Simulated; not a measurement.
All-electron atom: Ca V in [Ne] 3s2 3p4. Calculated with a radial shooting solver on a logarithmic mesh with Libxc functionals: scalar-relativistic Kohn-Sham, B86b exchange with PBE correlation, spin-polarised, spherical densities, finite nucleus; open shells are filled with parallel spins first; Fermi nuclear charge, rms radius 3.4776 fm.

Unscreened Slater integrals over Kohn-Sham orbitals (cm^-1). They are taken over the spin-up orbitals. Empty in this configuration: 3d.

integral,value
"F0(3p,3p)",171140
"F2(3p,3p)",87173
"F0(3p,3s)",175600
"G1(3p,3s)",117630
"F0(3p,2p)",230790
"F2(3p,2p)",45674
"G0(3p,2p)",18383
"G2(3p,2p)",18924
"F0(3p,3d)",162200
"F2(3p,3d)",80162
"G1(3p,3d)",99326
"G3(3p,3d)",61333
"F0(3s,3s)",180520
"F0(3s,2p)",238700
"G1(3s,2p)",19948
"F0(3s,3d)",166290
"G2(3s,3d)",77011
"F0(2p,2p)",614520
"F2(2p,2p)",287230
"F0(2p,3d)",208000
"F2(2p,3d)",38312
"G1(2p,3d)",26848
"G3(2p,3d)",15178
"F0(3d,3d)",155130
"F2(3d,3d)",76162
"F4(3d,3d)",48363

Derived for the open shells (J is the average intra-shell exchange parameter used in DFT+U). 3p: J = F2/5 = 17430 cm^-1; in LS coupling 1D lies 6 F2/25 = 20920 cm^-1 above 3P.

Run time: the calculation behind this took 0.2 s (wall time) on one thread (processor not recorded).
